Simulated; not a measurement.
The mean radii <r> (bohr) of the occupied orbitals of an atom or ion are listed with their occupations. All-electron calculation, Dirac Kohn-Sham, PBEsol, spin-unpolarised, spherical densities, point nucleus. Program: a radial shooting solver on a logarithmic mesh with Libxc functionals.

orbital  occ.      <r>
1s1/2       2  0.01503
2s1/2       2  0.06251
2p1/2       2  0.05103
2p3/2       4  0.06046
3s1/2       2   0.1625
3p1/2       2   0.1533
3p3/2       4   0.1704
3d3/2       4   0.1475
3d5/2       6   0.1527
4s1/2       2   0.3556
4p1/2       2   0.3553
4p3/2       4   0.3902
4d3/2       4   0.3903
4d5/2       6   0.4011
4f5/2       6   0.3990
4f7/2       7   0.4046
5s1/2       2   0.7598
5p1/2       2   0.7987
5p3/2       4   0.8795
5d3/2       4    1.020
5d5/2       6    1.052
6s1/2       2    1.729
6p1/2       2    1.945
6p3/2       2    2.150

Name the element and its charge. Open shells, if any, fill j = l - 1/2 first.

Answer. Z = 86, radon, charge +3: Rn3+ in [Xe] 4f13 5d10 6s2 6p4. The 1s radius gives Z: for a bare nucleus <r> = (2 gamma + 1)/(2Z) with gamma = sqrt(1 - (Z/c)^2), 0.01487 bohr for Z = 86, and screening makes it slightly larger (0.01503 here). The occupations add up to 83, and the charge is Z minus that.

Time and hardware: the calculation behind this took 0.25 s (wall time) on one thread (processor not recorded).
